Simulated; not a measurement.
`[SiH3][O][SnH3]` + `[OH][Cd][Cl]` → `[SiH3][O][Cd][Cl]` + `[OH][SnH3]` at 700 K and 1 bar (ligand exchange at the Si–O bond).

Program: an electronic-structure code. Geometries: PBE0-D4/def2-TZVP. ΔE: electronic, gas phase. CCSD(T)/CBS adds triple-zeta CCSD(T) − MP2 to the extrapolated MP2 energy (def2 sets, frozen cores). def2 core potentials past Kr. For Cd, Sn outer-core shells are correlated without core-valence functions, which leaves a few kJ/mol of doubt a bond. Each species was taken in one conformer, which may not be the lowest.

```csv
species,CCSD(T)/CBS energy (Eh),H − E (kJ/mol),S (J/(mol·K))
`[SiH3][O][SnH3]`,-581.91447,201.4,473.9
`[OH][Cd][Cl]`,-703.31715,78.0,356.8
`[SiH3][O][Cd][Cl]`,-993.63708,143.6,459.5
`[OH][SnH3]`,-291.59405,135.8,359.4
```

H − E and S are ideal-gas, rigid-rotor, harmonic terms from PBE0-D4/def2-TZVP, for one conformer and one mirror image of each species. 1 Eh = 2625.50 kJ/mol, R = 8.31446 J/(mol·K).

Question: By hand: ΔE, ΔH, ΔS and ΔG.

Answer: ΔE = (-993.63708) + (-291.59405) − (-581.91447) − (-703.31715) = 0.00049 Eh = 1.3 kJ/mol. Δ(H − E) = 143.6 + 135.8 − 201.4 − 78.0 = 0.0, so ΔH = 1.3 kJ/mol. ΔS = 459.5 + 359.4 − 473.9 − 356.8 = -11.8 J/(mol·K). ΔG = 1.3 − 700 × (-11.8)/1000 = 9.6 kJ/mol.

Question: By hand: the equilibrium constant, and the temperature at which ΔG would vanish if ΔH and ΔS stayed fixed.

Answer: log₁₀ K = −ΔG/(RT ln 10) = -0.7. ΔH and −TΔS have one sign here, so there is no such temperature. One of them is within its doubt of zero, so this could turn.

TΔS isn't small against ΔH here. A doubt of 5 kJ/mol in ΔE shifts log₁₀ K by 0.4 here. Other conformers and mirror images would add mixing entropy, several J/(mol·K) or more a flexible species. Modes under 60 cm⁻¹, often nearly free rotors, make the harmonic entropy too high. These are equilibria of isolated gas molecules and say nothing of rates. Largest T1 diagnostic: 0.015 (customary marks: 0.02 for closed shells, 0.045 for open ones).

Wall times of runs on species here (4 to 9 atoms): PBE0-D4/def2-TZVP relaxation (4 runs), 5.5 to 68 s each; PBE0-D4/def2-TZVP vibrational analysis (4 runs), 21 s to 1.7 min each. They ran on 2 to 4 threads of Arm Neoverse V1 (where recorded). Some hosts were shared with other jobs. The program was a development build.
